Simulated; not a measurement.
Mt18+, 91 electrons, occupied as [Rn] 5f2 6d1 7s2 (not the ground configuration).

Method: Dirac Kohn-Sham, PBE, spin-unpolarised, spherical densities, finite nucleus; open shells fill j = l - 1/2 first; Fermi nuclear charge, rms radius 6.02 fm (estimated from 0.836 A^(1/3) + 0.57 fm); computed with a radial shooting solver on a logarithmic mesh with Libxc functionals.

Energy parts (hartree):
total: -43815.9511
kinetic: 60790.9994
electron-nucleus: -118189.3316
Hartree: 14226.0558
exchange-correlation: -643.6748

Orbitals (lengths in bohr, moments of r in powers of bohr; <r^-3> diverges for s and p1/2; r(90%) holds 90 % of the orbital's charge):
1s1/2: occ. 2; eigenvalue (hartree) -6550.286; <1/r> 173.6; r(90%) 0.0196; <r^4> 7.436e-08; small-component weight 1.92e-01
2s1/2: occ. 2; eigenvalue (hartree) -1326.888; <1/r> 46.05; r(90%) 0.0684; <r^4> 9.097e-06; small-component weight 4.70e-02
2p1/2: occ. 2; eigenvalue (hartree) -1291.752; <1/r> 46.51; r(90%) 0.0579; <r^4> 4.812e-06; small-component weight 4.76e-02
2p3/2: occ. 4; eigenvalue (hartree) -950.2518; <r^-3> 66660; <1/r> 27.82; r(90%) 0.0751; <r^4> 0.00001329; small-component weight 3.67e-02
3s1/2: occ. 2; eigenvalue (hartree) -365.4732; <1/r> 16.26; r(90%) 0.167; <r^4> 0.0003259; small-component weight 1.65e-02
3p1/2: occ. 2; eigenvalue (hartree) -348.3889; <1/r> 16.27; r(90%) 0.159; <r^4> 0.0002645; small-component weight 1.66e-02
3p3/2: occ. 4; eigenvalue (hartree) -266.3228; <r^-3> 17890; <1/r> 11.30; r(90%) 0.190; <r^4> 0.0005495; small-component weight 1.33e-02
3d3/2: occ. 4; eigenvalue (hartree) -239.4837; <r^-3> 3232; <1/r> 11.20; r(90%) 0.168; <r^4> 0.0003327; small-component weight 1.32e-02
3d5/2: occ. 6; eigenvalue (hartree) -224.9817; <r^-3> 2204; <1/r> 10.41; r(90%) 0.176; <r^4> 0.0004018; small-component weight 1.25e-02
4s1/2: occ. 2; eigenvalue (hartree) -114.7764; <1/r> 6.949; r(90%) 0.345; <r^4> 0.006122; small-component weight 6.40e-03
4p1/2: occ. 2; eigenvalue (hartree) -106.5026; <1/r> 6.869; r(90%) 0.343; <r^4> 0.005926; small-component weight 6.32e-03
4p3/2: occ. 4; eigenvalue (hartree) -83.26617; <r^-3> 5204; <1/r> 5.174; r(90%) 0.400; <r^4> 0.01111; small-component weight 5.07e-03
4d3/2: occ. 4; eigenvalue (hartree) -70.34494; <r^-3> 917.0; <1/r> 5.008; r(90%) 0.398; <r^4> 0.01060; small-component weight 4.85e-03
4d5/2: occ. 6; eigenvalue (hartree) -66.47158; <r^-3> 603.6; <1/r> 4.729; r(90%) 0.413; <r^4> 0.01236; small-component weight 4.58e-03
4f5/2: occ. 6; eigenvalue (hartree) -49.55439; <r^-3> 163.4; <1/r> 4.517; r(90%) 0.396; <r^4> 0.01021; small-component weight 4.24e-03
4f7/2: occ. 8; eigenvalue (hartree) -48.42039; <r^-3> 148.8; <1/r> 4.413; r(90%) 0.403; <r^4> 0.01096; small-component weight 4.13e-03
5s1/2: occ. 2; eigenvalue (hartree) -40.83715; <1/r> 3.253; r(90%) 0.662; <r^4> 0.08531; small-component weight 2.45e-03
5p1/2: occ. 2; eigenvalue (hartree) -37.15377; <1/r> 3.158; r(90%) 0.677; <r^4> 0.09260; small-component weight 2.36e-03
5p3/2: occ. 4; eigenvalue (hartree) -30.29042; <r^-3> 1560; <1/r> 2.526; r(90%) 0.780; <r^4> 0.1634; small-component weight 1.90e-03
5d3/2: occ. 4; eigenvalue (hartree) -24.79418; <r^-3> 255.6; <1/r> 2.354; r(90%) 0.826; <r^4> 0.2026; small-component weight 1.70e-03
5d5/2: occ. 6; eigenvalue (hartree) -23.73072; <r^-3> 167.4; <1/r> 2.248; r(90%) 0.854; <r^4> 0.2319; small-component weight 1.61e-03
6s1/2: occ. 2; eigenvalue (hartree) -17.74548; <1/r> 1.652; r(90%) 1.21; <r^4> 0.9557; small-component weight 9.63e-04
5f5/2: occ. 2; eigenvalue (hartree) -17.08250; <r^-3> 38.07; <1/r> 1.983; r(90%) 0.951; <r^4> 0.3478; small-component weight 1.30e-03
5f7/2: occ. 0; eigenvalue (hartree) -16.82249; <r^-3> 34.63; <1/r> 1.947; r(90%) 0.965; <r^4> 0.3680; small-component weight 1.27e-03
6p1/2: occ. 2; eigenvalue (hartree) -16.19901; <1/r> 1.581; r(90%) 1.26; <r^4> 1.118; small-component weight 9.03e-04
6p3/2: occ. 4; eigenvalue (hartree) -14.00858; <r^-3> 507.4; <1/r> 1.326; r(90%) 1.42; <r^4> 1.834; small-component weight 7.45e-04
6d3/2: occ. 1; eigenvalue (hartree) -11.75962; <r^-3> 80.01; <1/r> 1.208; r(90%) 1.55; <r^4> 2.595; small-component weight 6.45e-04
6d5/2: occ. 0; eigenvalue (hartree) -11.42602; <r^-3> 52.98; <1/r> 1.168; r(90%) 1.60; <r^4> 2.893; small-component weight 6.19e-04
7s1/2: occ. 2; eigenvalue (hartree) -9.73678; <1/r> 0.9520; r(90%) 2.01; <r^4> 7.546; small-component weight 4.49e-04
7p1/2: occ. 0; eigenvalue (hartree) -9.03120; <1/r> 0.9113; r(90%) 2.11; <r^4> 8.998; small-component weight 4.23e-04
6f5/2: occ. 0; eigenvalue (hartree) -8.83147; <r^-3> 11.76; <1/r> 1.007; r(90%) 1.85; <r^4> 5.170; small-component weight 4.88e-04
6f7/2: occ. 0; eigenvalue (hartree) -8.75074; <r^-3> 10.78; <1/r> 0.9955; r(90%) 1.87; <r^4> 5.380; small-component weight 4.81e-04
7p3/2: occ. 0; eigenvalue (hartree) -8.13023; <r^-3> 215.1; <1/r> 0.7989; r(90%) 2.32; <r^4> 13.39; small-component weight 3.68e-04
7d3/2: occ. 0; eigenvalue (hartree) -7.06559; <r^-3> 35.01; <1/r> 0.7346; r(90%) 2.54; <r^4> 19.04; small-component weight 3.26e-04
7d5/2: occ. 0; eigenvalue (hartree) -6.91877; <r^-3> 23.47; <1/r> 0.7164; r(90%) 2.59; <r^4> 20.69; small-component weight 3.17e-04

The highest occupied level is 7s1/2 at -264.95 eV. The configuration is held as typed, so some empty levels lie below it. The density falls to 0.001 e/bohr^3 at r = 2.56 bohr. The electron density at the nucleus is 2.677e+07 e/bohr^3. Summed over all electrons, <r^2> = 24.56 bohr^2, which gives a Langevin (diamagnetic) susceptibility term of -19.5 x 10^-6 cm^3/mol.

Timing: the calculation behind this needed 0.2 s of wall time on one thread of AMD EPYC 7R43. The host was shared, so the time is rough.
